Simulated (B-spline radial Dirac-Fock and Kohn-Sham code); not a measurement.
Core and valence levels of Rf⁶¹⁺

System: Rf⁶¹⁺, configuration 1s2 2s2 2p6 3s2 3p6 3d10 4s2 4p6 4d7 (predicted ground configuration); nuclear rms radius 5.9532 fm (A = 267).

Input file task.json (cfg lists n, l and occupation; rrms is the nuclear radius in fm):

```json
{"items": [{
  "Z": 104,
  "q": 61,
  "cfg": [[1, 0, 2], [2, 0, 2], [2, 1, 6], [3, 0, 2], [3, 1, 6], [3, 2, 10], [4, 0, 2], [4, 1, 6], [4, 2, 7]],
  "A": 267,
  "rrms": 5.9532,
  "do": ["binding"]
}]}
```

Run with: `python xray_run.py task.json out`

Calculated with an atomic code on a B-spline grid, using relaxed Dirac-Fock hole states (ΔSCF) with Breit and QED corrections and a finite nucleus. The model has no electron correlation. Energies are counted from the vacuum level. Subshells whose hole state is unreliable or did not converge are left out.

All terms are in eV, carry their sign (relaxation lowers the binding energy) and add up to the binding energy; ⟨r⟩ is the mean radius of the orbital in the initial state.

```
  subshell  −ε (Koopmans)  relaxation    Breit      QED  binding energy  ⟨r⟩ (bohr)
    K (1s)       161558.9      -79.61  -747.19  -399.90        160332.2       0.011
   L1 (2s)        34704.7      -33.06  -101.63   -72.17         34497.9       0.046
L2 (2p1/2)        33714.7      -39.76  -167.15   -10.83         33497.0       0.037
L3 (2p3/2)        26512.6      -30.98   -80.25   -10.50         26390.9       0.049
   M1 (3s)        11664.7       -9.47   -22.88   -17.13         11615.2       0.120
M2 (3p1/2)        11216.7      -10.85   -36.95    -3.14         11165.7       0.112
M3 (3p3/2)         9450.4       -8.11   -17.28    -3.15          9421.8       0.132
M5 (3d5/2)         8450.3       -9.81   -10.83     0.22          8429.9       0.119
   N1 (4s)         5328.1       -1.62    -7.45    -5.53          5313.5       0.245
N2 (4p1/2)         5116.4       -1.82   -11.68    -0.97          5101.9       0.240
N3 (4p3/2)         4536.4       -1.34    -5.31    -1.05          4528.7       0.271
 N4,5 (4d)         4163.2       -1.47    -3.76     0.13          4158.1       0.266
```

For the deepest level, K (1s), the Breit terms make up -0.466 % of the binding energy, QED -0.249 % and orbital relaxation -0.050 %.

Spin-orbit splittings: 2p 7106.1 eV, 3p 1743.9 eV, 4p 573.3 eV.

Going to the tabulated ground configuration of the next ion removes an electron from N4,5 (4d), computed at 4158.1 eV. NIST lists 4116 ± 12 eV as the ionisation energy of this species (theoretical), -42.14 eV from the computed value. Where a p, d or f shell is open in either ion the computed value averages over both j values and all terms, while the table refers to the lowest levels; that difference holds spin-orbit splitting (largest in heavy or highly charged ions), term energies where several electrons share open shells, and correlation, and it can reach 10 % or more.
